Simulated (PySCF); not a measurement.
Ligand exchange on a metal centre used in film growth or etching (Ti CH3-Br). All species are isolated molecules in the gas phase. One relaxed conformer stands for each flexible species; it need not be the lowest.

The charge on the central atom (meta-Löwdin) from two functionals at the same geometries (PBE-D3(BJ)/def2-SVP), both in PySCF: PBE-D3(BJ)/def2-TZVP and B3LYP-D3(BJ)/def2-TZVP. B3LYP has the VWN-RPA correlation part, as in Gaussian. 

| species | PBE-D3(BJ)/def2-TZVP (e) | B3LYP-D3(BJ)/def2-TZVP (e) |
|---|---|---|
| 0 of 4 CH3 replaced by Br | 1.21 | 1.30 |
| 1 of 4 CH3 replaced by Br ([Ti(CH3)3(Br)]) | 1.17 | 1.27 |
| 2 of 4 CH3 replaced by Br | 1.11 | 1.21 |
| 3 of 4 CH3 replaced by Br | 1.03 | 1.15 |
| 4 of 4 CH3 replaced by Br ([Ti(Br)4]) | 0.96 | 1.08 |

Over these rows, drawn at random from the members with no instability flagged (it was tested for open shells, ions and some series alone), PBE minus B3LYP-D3(BJ): mean -0.11 e, from -0.12 e to -0.09 e.
